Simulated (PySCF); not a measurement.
In(F)2(OH)(OH2) (F2H3InO2), SMILES O.[F][In]([OH])[F] (of its parts, which are bonded in the computed structure), neutral, multiplicity 1.

The structure is a stationary point at PBE-D3(BJ)/def2-SVP. The structure was generated by enumeration; whether it is a known compound was not checked. The def2 effective core potentials stand for the cores of In; spin–orbit coupling is left out. The values are those of a single conformer.

All values below come from PBE-D3(BJ)/def2-SVP run with PySCF.

Frequencies are harmonic and unscaled.

```csv
mode,ν (cm⁻¹),IR (km/mol),moving atoms (share of kinetic energy)
1,68,3.8,"O 68 %, F 17 %, H 9 %"
2,102,20.3,"O 50 %, F 34 %, In 9 %"
3,106,13.4,"F 68 %, In 18 %, O 9 %"
4,119,10.2,"F 43 %, O 34 %, In 20 %"
5,204,93.9,"H 78 %, O 15 %"
6,223,40.9,"F 50 %, O 19 %, H 17 %, In 13 %"
7,294,20.2,"O 75 %, H 11 %, In 9 %"
8,405,85.7,H 94 %
9,532,25.7,"F 79 %, O 16 %"
10,562,155.7,"H 78 %, F 11 %, O 10 %"
11,572,29.4,"O 47 %, F 37 %, In 11 %"
12,607,78.7,"F 46 %, O 29 %, In 20 %"
13,848,81.9,H 94 %
14,873,184.8,H 92 %
15,1569,54.2,H 94 %
16,3284,204.0,H 95 %
17,3700,46.5,H 94 %
18,3706,97.4,H 94 %
```
